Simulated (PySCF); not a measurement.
Splitting trees

Bonds: Cu1-N2 1.880 Å, N2-C3 1.155 Å, C3-C4 1.447 Å. Cu1 carries H8; C4 carries H5, H6, H7.

PySCF 2.14 calculation with couplings computed with PBE/pcJ-1 (pcSseg-1 on Cu), σ from GIAO-B3LYP/pcSseg-1 (pcSseg-2 on Cu) and PBE0-D3(BJ)/def2-SVP geometry; in vacuum, one computed conformer, relativity neglected, one averaged value for each set of equivalent atoms.

Chemical shifts δ = σref − σ; ¹³C (179.24 ppm) and ¹H (31.38 ppm) against TMS, all at this level.

Spectrometer: 500 MHz for ¹H. First-order analysis; couplings under 1 Hz (under 4 Hz in carbon signals) are ignored, and nearly equal couplings are merged; the smaller ones broaden or split the lines further.

(1) What pattern does C4 show in the proton-coupled ¹³C spectrum?

(2) What pattern does H8 show (¹H)?

(3) What pattern does H5/H6/H7 show (¹H)?

## Answers

(1) A quartet at δ 0.8: 131.7 Hz to H5/H6/H7 (3 × ¹H, 1 bond away). Lines in Hz from the centre (relative intensity): +197.6 (1), +65.8 (3), -65.8 (3), -197.6 (1). The outer lines are 395.1 Hz apart, the sum of the couplings kept, or 3.143 ppm at this field.

(2) A quartet at δ -0.26: 1.0 Hz to H5/H6/H7 (3 × ¹H, 5 bonds away). Lines in Hz from the centre (relative intensity): +1.5 (1), +0.5 (3), -0.5 (3), -1.5 (1). The outer lines are 3.0 Hz apart, the sum of the couplings kept, or 0.006 ppm at this field.

(3) A doublet at δ 2.07: 1.0 Hz to H8 (1 × ¹H, 5 bonds away). Lines in Hz from the centre (relative intensity): +0.5 (1), -0.5 (1). The outer lines are 1.0 Hz apart, the sum of the couplings kept, or 0.002 ppm at this field.

Wall time of the runs with 8 atoms in the input: B3LYP/pcSseg-1 Cu:pcSseg-2 NMR shielding, 9.4 s; PBE/pcJ-1 Cu:pcSseg-1 indirect spin-spin coupling, 21 s. They ran on one thread (processor not recorded). This isn't a like-for-like benchmark.
